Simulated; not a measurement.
A set of 12 reactions (redistribution), with CCSD(T)/CBS values in kJ/mol:

```csv
reaction,ΔE
`[Cl][SnH2][Br]` + `F[Si](F)(Cl)O[SiH3]` → `[SiH3][O][SnH2][Cl]` + `F[Si](F)(Cl)Br`,109.0
`[BH2][Zn][SiH2][ZnH]` + `[SiH3]Cl` → `Cl[SiH2][ZnH]` + `[BH2][Zn][SiH3]`,18.2
`[BH2][AlH][SiH3]` + `C=N[SiH2]N` → `C=N[SiH2][AlH][SiH3]` + `BN`,-116.4
`BCO[SiH3]` + `[CH3][AlH][O][SiH2]C` → `[BH2][AlH][O][SiH2]C` + `CCO[SiH3]`,63.8
`[NH2][W]([OH])(=[S])=[S]` + `[CH3][AlH][C](=O)S` → `[CH3][W]([NH2])(=[S])=[S]` + `O=[C](S)[AlH][OH]`,-45.8
`CO[SiH](F)OC` + `CO[SiH2]S[SiH2]F` → `CO[SiH](F)S[SiH2]F` + `CO[SiH2]OC`,8.7
`[BH2][Zn][SiH2][ZnH]` + `C[CH2][AlH2]` → `[BH2][Zn][CH2]C` + `[AlH2][SiH2][ZnH]`,31.7
`[F][Al]([SiH3])[Cl]` + `C[SiH2][GeH2][SH]` → `C[SiH2][Al]([F])[SiH3]` + `[SH][GeH2][Cl]`,117.3
`O[SiH2]N[SiH](O)O` + `O[Si@H](Cl)[Si@H](F)Cl` → `O[SiH2][SiH](F)Cl` + `O[SiH](O)N[SiH](O)Cl`,-7.8
`O[C@@H](F)[Si@H](O)F` + `[SiH3]S[SiH2]S` → `O[SiH](F)[SiH2]S` + `OC(F)S[SiH3]`,93.3
`[O]=[Mo]([OH])(=[S])[Cl]` + `CO[Si](N)([SiH3])Cl` → `[NH2][Mo](=[O])(=[S])[Cl]` + `CO[Si](O)([SiH3])Cl`,-30.4
`O[SiH2]/C=C\[SiH](O)F` + `O[SiH2]S` → `O[SiH](F)[SiH2]S` + `O/C=C/[SiH2]O`,173.6
```

Calculated with an electronic-structure code (gas phase, PBE0-D4/def2-TZVP geometries, no zero-point term in ΔE). CCSD(T)/CBS is the MP2 limit (def2-TZVPP, def2-QZVPP) plus CCSD(T) − MP2 in def2-TZVPP, frozen cores. This one scheme is used for every species. Double bonds are as drawn, so ΔE can hold a change between cis and trans. DFT in def2-TZVPP. B3LYP here is the variant with VWN-RPA as its local correlation; programs differ in this. def2 core potentials past Kr. For Br, Ge, Mo, Sn, W outer-core shells are correlated without core-valence functions, which leaves a few kJ/mol of doubt a bond. Scalar relativity is left out up to krypton. Each species was taken in one conformer, which may not be the lowest.

**Question.** Give the mean, mean absolute and largest difference (level minus CCSD(T)/CBS, kJ/mol) for: PBE-D4, r2SCAN-D4, ωB97X-V, ωB97M-V, PBE0, B3LYP, HF/def2-TZVPP, SCS-MP2/def2-TZVPP, CCSD(T)/def2-TZVPP, HF/def2-QZVPP, MP2/def2-QZVPP, SCS-MP2/def2-QZVPP, HF/CBS(def2), MP2/CBS(def2). (Best estimate.)

**Answer.** The program gave:
| level | mean | mean absolute | largest |
| --- | --- | --- | --- |
| PBE-D4 | -6.1 | 11.0 | -36.1 |
| r2SCAN-D4 | -0.6 | 5.2 | -16.0 |
| ωB97X-V | -1.3 | 4.2 | -13.3 |
| ωB97M-V | 1.8 | 3.2 | 9.0 |
| PBE0 | -3.9 | 7.4 | -30.4 |
| B3LYP | -1.2 | 6.1 | -17.0 |
| HF/def2-TZVPP | 3.1 | 7.3 | 29.3 |
| SCS-MP2/def2-TZVPP | 0.3 | 1.9 | 5.3 |
| CCSD(T)/def2-TZVPP | -1.4 | 1.5 | -4.2 |
| HF/def2-QZVPP | 3.3 | 7.7 | 29.9 |
| MP2/def2-QZVPP | 1.8 | 3.5 | 8.3 |
| SCS-MP2/def2-QZVPP | 1.1 | 2.0 | 6.5 |
| HF/CBS(def2) | 3.3 | 7.8 | 29.9 |
| MP2/CBS(def2) | 2.4 | 3.7 | 8.6 |

The largest T1 diagnostic in the set is 0.024, for `[O]=[Mo]([OH])(=[S])[Cl]` (customary mark 0.02).

CCSD(T)/CBS is a level of theory with its own doubt, and the functionals carry their triple-zeta basis error, so these figures describe this set and don't rank the functionals.

Wall times of runs on species here (5 to 14 atoms): PBE-D4/def2-TZVPP single point (46 runs), 0.7 to 14 s each on 2 to 4 threads, plus one NVIDIA H100 GPU for 9 of the runs; r2SCAN-D4/def2-TZVPP single point (46 runs), 1.1 to 11 s each on 2 to 4 threads, plus one NVIDIA H100 GPU for 9 of the runs; wB97X-V/def2-TZVPP single point (46 runs), 1.8 to 17 s each on 2 to 4 threads, plus one NVIDIA H100 GPU for 9 of the runs; MP2/def2-QZVPP single point (39 runs), 3.5 to 37 s each on 2 to 4 threads, plus one NVIDIA H100 GPU for 8 of the runs; PBE0-D4/def2-TZVP relaxation (46 runs), 3.3 s to 4 min each on 2 to 4 threads, plus one NVIDIA H100 GPU for 9 of the runs; CCSD(T)/def2-TZVPP single point (41 runs), 2.1 s to 6.1 min each on 2 to 4 threads, plus one NVIDIA H100 GPU for 8 of the runs. They ran on various AMD EPYC, Arm Neoverse and Intel Xeon processors (where recorded). Some hosts and some GPUs were shared with other jobs. The program was a development build.
